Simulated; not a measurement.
Q: The californium ion Cf2+, configuration [Rn] 5f10. Calculated with a radial shooting solver on a logarithmic mesh with Libxc functionals: scalar-relativistic Kohn-Sham, PW91, spin-polarised, spherical densities, finite nucleus; open shells are filled with parallel spins first (spin-orbit coupling, left out, can overturn this in heavy ions); Fermi nuclear charge, rms radius 5.84 fm (estimated from 0.836 A^(1/3) + 0.57 fm). Some entries of the table are withheld. Estimate them.

orbital,occ.,eigenvalue (eV),<r^2> (bohr^2)
1s down,1,-135509.5,0.0002179
1s up,1,-135509.5,0.0002179
2s up,1,-25983.64,0.003227
2s down,1,-25983.62,0.003227
2p up,3,-21084.26,0.002991
2p down,3,-21084.24,0.002991
3s up,1,-6701.824,0.02069
3s down,1,-6701.319,0.02069
3p up,3,-5361.339,0.02278
3p down,3,-5360.804,0.02278
3d up,5,-4307.229,0.01908
3d down,5,-4306.806,0.01908
4s up,1,-1778.701,0.09418
4s down,1,-1778.376,0.09419
4p up,3,-1341.811,0.1119
4p down,3,-1341.541,0.1119
4d up,5,-940.5426,0.1212
4d down,5,-940.2407,0.1211
4f up,7,-529.6374,0.1159
4f down,7,-529.1550,0.1158
5s up,1,-416.3066,0.3887
5s down,1,-414.7582,0.3877
5p up,3,-277.3805,0.5000
5p down,3,-275.3919,0.4985
5d up,5,-141.7747,(1)
5d down,5,-139.4422,(2)
6s up,1,-71.4549,(3)
6s down,1,-69.3716,(4)
6p up,3,-39.1922,3.018
6p down,3,-37.7022,3.093
5f up,7,-19.3808,1.690
5f down,3,-17.1575,1.797

A: 
(1) 5d up <r^2> (bohr^2): 0.6799
(2) 5d down <r^2> (bohr^2): 0.6783
(3) 6s up <r^2> (bohr^2): 1.888
(4) 6s down <r^2> (bohr^2): 1.911

The calculation behind this took 0.37 s on one thread (processor not recorded).
